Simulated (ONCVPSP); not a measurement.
**Pseudopotential generation for praseodymium (Pr): ONCV, PBE, fully relativistic.**

Pr, optimised norm-conserving Vanderbilt (ONCV), made with ONCVPSP 4.0.1 (PBE, fully relativistic). Core [Kr] 4d10, reference 4f3 5s2 5p6 6s1.75 6p0.25. Waves: 5s+6s: rc 2.35 bohr, ncon 5, nbas 8, qcut 5.5 1/bohr, 2 projectors; 5p+6p: rc 2.85 bohr, ncon 4, nbas 9, qcut 4.1 1/bohr, 3 projectors, debl 2 Ha; d scattering state at 0.09 Ha: rc 2.85 bohr, ncon 3, nbas 8, qcut 3.7 1/bohr, 1 projector; 4f: rc 1.60 bohr, ncon 4, nbas 9, qcut 9.1 1/bohr, 2 projectors, debl 2.5 Ha. Local part: polynomial inside 1.55 bohr (lpopt 5, dvloc0 0 Ha). Core correction: none.

Open shells are filled in proportion to 2j + 1.

In the d channel the program set the typed energies aside and used 0.050 Ha (j = l + 1/2; the other j can differ).

All-electron outer shells of the reference configuration (PBE, scalar-relativistic, ld1.x):

```json
{"shell": "4d", "level (eV)": "-110.79", "outermost node (bohr)": "0.30", "outermost maximum (bohr)": "0.64"}
{"shell": "5s", "level (eV)": "-39.33", "outermost node (bohr)": "0.74", "outermost maximum (bohr)": "1.35"}
{"shell": "5p", "level (eV)": "-21.77", "outermost node (bohr)": "0.79", "outermost maximum (bohr)": "1.53"}
{"shell": "6s", "level (eV)": "-3.63", "outermost node (bohr)": "1.81", "outermost maximum (bohr)": "3.85"}
{"shell": "4f", "level (eV)": "-1.54", "outermost node (bohr)": "–", "outermost maximum (bohr)": "0.69"}
{"shell": "6p", "level (eV)": "-1.39", "outermost node (bohr)": "2.18", "outermost maximum (bohr)": "5.07"}
```

Results:

| Quantity | Value |
| --- | --- |
| Cutoffs needed | 42 Ha and 150 Ha (the cutoffs (Ha) at which the residual kinetic energy of the hardest occupied pseudo-wave falls to 1 and 0.1 mHa per electron) |
| Ghost test | no bound ghost flagged; GHOST(+) flagged for s at 67.9 eV |
| Configuration tests | tests left out (the all-electron energies of this program are off by 10 to 40 meV for near-neutral 4f atoms) |

Generation and tests took about 9.3 s on one core of a shared server CPU.
